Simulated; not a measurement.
`OC(F)=[Se]` + H₂ → `FC=[Se]` + H₂O at 600 K and 1 bar (hydrogenolysis of a C–O bond).

Program: an electronic-structure code. Geometries: PBE0-D4/def2-TZVP. ΔE: electronic, gas phase. CBS: MP2 limit from def2 TZ/QZ plus the TZ coupled-cluster correction, frozen cores. This one scheme is used for every species. For Se outer-core shells are correlated without core-valence functions, which leaves a few kJ/mol of doubt a bond. Scalar relativity is left out up to krypton. One conformer a species, not always the lowest.

```tsv
species	CCSD(T)/CBS energy (Eh)	H − E (kJ/mol)	S (J/(mol·K))
`OC(F)=[Se]`	-2614.29916	96.9	339.4
H₂	-1.17544	43.9	150.8
`FC=[Se]`	-2539.10585	74.4	307.7
H₂O	-76.37941	76.8	212.8
```

H − E and S are ideal-gas, rigid-rotor, harmonic terms from PBE0-D4/def2-TZVP, for one conformer and one mirror image of each species. For small species the MP2-based limit differs from directly extrapolated CCSD(T) by up to some mEh (0.8 for H₂); such offsets cancel only in part. 1 Eh = 2625.50 kJ/mol, R = 8.31446 J/(mol·K).

Task: By hand: ΔE, ΔH, ΔS and ΔG.

Result: ΔE = (-2539.10585) + (-76.37941) − (-2614.29916) − (-1.17544) = -0.01066 Eh = -28.0 kJ/mol. Δ(H − E) = 74.4 + 76.8 − 96.9 − 43.9 = 10.4, so ΔH = -17.6 kJ/mol. ΔS = 307.7 + 212.8 − 339.4 − 150.8 = 30.3 J/(mol·K). ΔG = -17.6 − 600 × (30.3)/1000 = -35.8 kJ/mol.

Task: By hand: the equilibrium constant, and the temperature at which ΔG would vanish if ΔH and ΔS stayed fixed.

Result: log₁₀ K = −ΔG/(RT ln 10) = 3.1. ΔH and −TΔS have one sign here, so there is no such temperature.

TΔS isn't small against ΔH here. A doubt of 5 kJ/mol in ΔE shifts log₁₀ K by 0.4 here. Other conformers and mirror images would add mixing entropy, several J/(mol·K) or more a flexible species. These are equilibria of isolated gas molecules and say nothing of rates. Largest T1 diagnostic: 0.016 (customary marks: 0.02 for closed shells, 0.045 for open ones).

Wall times of runs on species here (2 to 5 atoms): PBE0-D4/def2-TZVP relaxation (4 runs), 0.15 to 24 s each; PBE0-D4/def2-TZVP vibrational analysis (4 runs), 0.15 to 70 s each. They ran on 2 threads of Arm Neoverse V1 (where recorded). Some hosts were shared, so the times are rough. The program was a development build.
